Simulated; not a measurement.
Species: the boron ion B4+. Configuration: 1s1.

Method: scalar-relativistic Kohn-Sham, r2SCAN, spin-unpolarised, spherical densities, finite nucleus; meta-GGA in the generalised Kohn-Sham scheme; Fermi nuclear charge, rms radius 2.406 fm; without spin polarisation the odd electron is poorly described; computed with a radial shooting solver on a logarithmic mesh with Libxc functionals.

Energy parts (hartree):
part                     energy
total                 -12.19915
kinetic                12.18892
electron-nucleus      -24.69033
Hartree                 1.53859
exchange-correlation   -1.23633

Orbitals (lengths in bohr, moments of r in powers of bohr; r(max) is where P^2 peaks; r(90%) holds 90 % of the orbital's charge):
orbital	occ.	eigenvalue (hartree)	r(max)	r(90%)	<r^4>
1s	1	-11.07739	0.2016	0.543	0.03926

The highest occupied level is 1s at -301.43 eV. Summed over all electrons, <r^2> = 0.1246 bohr^2, which gives a Langevin (diamagnetic) susceptibility term of -0.0987 x 10^-6 cm^3/mol.

Time and hardware: the run behind this took 0.02 s of wall time on one thread (processor not recorded).
